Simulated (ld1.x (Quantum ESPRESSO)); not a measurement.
Logarithmic derivatives: molybdenum (Mo), PAW

```json
{"Element": "molybdenum (Mo)", "Generator": "ld1.x (Quantum ESPRESSO) 7.5", "Type": "PAW", "Functional": "LDA (PZ)", "Relativity": "scalar-relativistic", "Frozen core": "[Ar] 3d10 4s2", "Valence charge": "12", "Reference configuration": "4p6 4d5 5s1 5p0", "Partial waves": "5s (bound): rcut 2.50, rcutus 2.95 bohr; 5s channel at 0.1 Ry: rcut 2.50, rcutus 2.95 bohr; 4p (bound): rcut 2.05, rcutus 2.30 bohr; 5p (bound, empty): rcut 2.05, rcutus 2.30 bohr; 4d (bound): rcut 1.40, rcutus 1.85 bohr; 4d channel at 3.8 Ry: rcut 1.40, rcutus 1.85 bohr", "Local potential": "all-electron potential smoothed inside 1.65 bohr (lloc = -1)", "Core correction": "Bessel-smoothed model core inside 1.45 bohr", "Augmentation charge": "GAUSS, radius 1.25 bohr"}
```

The phase is arctan(r·u′/u) with u = r·R(r), unwrapped; energies in Ry, scanned from -5 to 5 Ry. A pole is an energy at which the radial function vanishes at the test radius. The pseudo phase is shifted by a multiple of π to meet the all-electron one at the reference energy, and phase errors are pseudo minus all-electron; the curves can meet again beyond the range given. Levels narrower than the energy grid can be missing from the lists of poles. n/a: not evaluated, since a narrow level or a reset projector energy made the automatic matching unsafe.

```tsv
channel	radius (bohr)	reference energy (Ry)	poles, all-electron	poles, pseudo	unbroken range about the reference energy with phases within 0.05 rad	phase error 1 Ry above the reference energy (rad)
s	3.22	-0.32	0.99	0.99	n/a	n/a
p	3.22	-0.09	-2.82, 1.88	-2.82, -2.58, 1.68	-2.5 to 2.2	-0.021
d	3.22	-0.29	-0.07, 3.61	-0.07, 3.61	below 1.2	-0.010
```

Note: ghost state, extra bound levels that the all-electron valence spectrum of the same l lacks: s at -114.2 eV (p, d not tested). A true bound ghost makes a file unfit for plane-wave use. Its overlap operator is not positive definite in a basis up to 400 Ry (lowest eigenvalue p -0.63, d -0.44), so the file is unfit for use: the generalised eigenproblem breaks down once the basis is large enough, and its test numbers describe a broken file.

Phases in the s channel:

```csv
E (Ry),all-electron,pseudo
-5.00,1.417,-1.720
-4.74,0.832,-1.725
-4.48,-1.726,-1.730
-4.22,-1.734,-1.736
-3.96,-1.741,-1.742
-3.70,-1.749,-1.750
-3.44,-1.757,-1.758
-3.18,-1.767,-1.768
-2.92,-1.779,-1.779
-2.66,-1.792,-1.793
-2.40,-1.809,-1.809
-2.14,-1.830,-1.830
-1.88,-1.857,-1.857
-1.62,-1.894,-1.894
-1.36,-1.948,-1.948
-1.10,-2.035,-2.035
-0.84,-2.198,-2.198
-0.58,-2.580,-2.580
-0.32,-3.461,-3.461
-0.06,-4.167,-4.167
0.20,-4.446,-4.446
0.46,-4.578,-4.578
0.72,-4.656,-4.656
0.98,-4.710,-4.710
1.24,-4.753,-4.753
1.50,-4.790,-4.792
1.76,-4.827,-4.830
2.02,-4.867,-4.872
2.28,-4.913,-4.924
2.54,-4.975,-4.998
2.80,-5.066,-5.122
3.06,-5.225,-5.394
3.32,-5.565,-6.158
3.58,-6.318,-7.117
3.84,-7.060,-7.483
4.10,-7.392,-7.635
4.36,-7.546,-7.719
4.62,-7.633,-7.775
4.88,-7.689,-7.819
```

Timing: the calculation behind this took 1.2 s of wall time on one thread (processor not recorded).
